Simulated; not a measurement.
System: C5H11N (charge 0, singlet). SMILES: C1C(CCC1)N

Atoms: C1, C2, C3, C4, C5, N6, H7, H8, H9, H10, H11, H12, H13, H14, H15, H16, H17. Bonds: C1-C2, C1-C5, C1-H7, C1-H8, C2-C3, C2-H9, C2-H10, C3-C4, C3-H11, C3-H12, C4-C5, C4-N6, C4-H13, C5-H14, C5-H15, N6-H16, N6-H17.

Optimised bond lengths (Å) and angles (degrees) at several levels: HF/def2-TZVP with the program; SVWN5/def2-TZVP with the program; PBE/def2-TZVP with the program; B3LYP-D3(BJ)/def2-TZVP with the program; PBE0/def2-TZVP with the program.

| coordinate | HF/def2-TZVP | SVWN5/def2-TZVP | PBE/def2-TZVP | B3LYP-D3(BJ)/def2-TZVP | PBE0/def2-TZVP |
|---|---|---|---|---|---|
| C1-C2 | 1.552 | 1.541 | 1.559 | 1.556 | 1.548 |
| C1-C5 | 1.537 | 1.522 | 1.542 | 1.539 | 1.532 |
| C1-H7 | 1.084 | 1.102 | 1.100 | 1.091 | 1.093 |
| C1-H8 | 1.083 | 1.101 | 1.099 | 1.090 | 1.092 |
| C3-C4 | 1.526 | 1.513 | 1.534 | 1.529 | 1.523 |
| C3-H11 | 1.085 | 1.106 | 1.103 | 1.093 | 1.095 |
| C3-H12 | 1.085 | 1.103 | 1.101 | 1.092 | 1.093 |
| C4-N6 | 1.451 | 1.440 | 1.466 | 1.461 | 1.452 |
| C2-C1-C5 | 105.6 | 105.3 | 105.6 | 105.6 | 105.5 |
| C2-C1-H7 | 110.3 | 110.4 | 110.3 | 110.3 | 110.3 |
